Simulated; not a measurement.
Relaxation of C2H9NSi2 (14 atoms, charge 0, multiplicity 1), to a largest force component of 0.02 eV/Å in at most 40 steps.

All numbers below come from RKS B3LYP-D4/STO-3G.

```xyz
14
Properties=species:S:1:pos:R:3
C -1.098 -1.492 0.157
Si -0.382 0.235 0.068
Si 1.417 0.288 1.463
C 0.297 0.663 -1.656
N -0.397 1.460 -2.455
H -2.017 -1.491 -0.517
H -1.458 -1.682 1.163
H -0.402 -2.206 -0.171
H -1.384 1.262 0.548
H 2.078 1.636 1.510
H 2.448 -0.707 1.042
H 1.057 -0.055 2.879
H 1.099 0.191 -2.015
H -1.272 1.869 -1.986
```

Question: Where does it end, and by what steps?

Answer: It converged. The force dipped under the threshold on the way, but the program's further checks kept it going. Limits of this set-up: minimal basis. After 14 steps the energy has fallen by 0.828 eV; H14 moved furthest, 0.52 Å.

```json
{"step": "0", "energy less start (eV)": "0.0000", "largest force component (eV/Å)": "7.227", "accepted": "yes"}
{"step": "1", "energy less start (eV)": "-0.5524", "largest force component (eV/Å)": "2.208", "accepted": "yes"}
{"step": "2", "energy less start (eV)": "-0.5932", "largest force component (eV/Å)": "3.114", "accepted": "yes"}
{"step": "3", "energy less start (eV)": "-0.8100", "largest force component (eV/Å)": "0.491", "accepted": "yes"}
{"step": "4", "energy less start (eV)": "-0.8178", "largest force component (eV/Å)": "0.227", "accepted": "yes"}
{"step": "5", "energy less start (eV)": "-0.5687", "largest force component (eV/Å)": "1.486", "accepted": "no"}
{"step": "6", "energy less start (eV)": "-0.8238", "largest force component (eV/Å)": "0.036", "accepted": "yes"}
{"step": "7", "energy less start (eV)": "-0.8258", "largest force component (eV/Å)": "0.027", "accepted": "yes"}
{"step": "8", "energy less start (eV)": "-0.8263", "largest force component (eV/Å)": "0.151", "accepted": "yes"}
{"step": "9", "energy less start (eV)": "-0.8271", "largest force component (eV/Å)": "0.072", "accepted": "yes"}
{"step": "10", "energy less start (eV)": "-0.8275", "largest force component (eV/Å)": "0.071", "accepted": "yes"}
{"step": "11", "energy less start (eV)": "-0.8278", "largest force component (eV/Å)": "0.012", "accepted": "yes"}
{"step": "12", "energy less start (eV)": "-0.8278", "largest force component (eV/Å)": "0.029", "accepted": "yes"}
{"step": "13", "energy less start (eV)": "-0.8279", "largest force component (eV/Å)": "0.025", "accepted": "yes"}
{"step": "14", "energy less start (eV)": "-0.8279", "largest force component (eV/Å)": "0.009", "accepted": "yes"}
```

```xyz
14
Properties=species:S:1:pos:R:3
C -1.116 -1.536 0.156
Si -0.367 0.190 0.111
Si 1.422 0.354 1.483
C 0.121 0.600 -1.666
N -0.249 1.614 -2.422
H -1.992 -1.605 -0.501
H -1.439 -1.801 1.171
H -0.393 -2.293 -0.172
H -1.383 1.156 0.477
H 1.965 1.692 1.466
H 2.465 -0.560 1.079
H 1.051 0.037 2.843
H 0.824 -0.096 -2.169
H -0.923 2.217 -1.828
```

Whether the end is a true minimum wasn't checked by a vibrational analysis.

Time of the run: 13 s on 1 thread of AMD EPYC 9R45 96-Core Processor (Zen 5), on a shared host, peak memory 0.14 GiB.
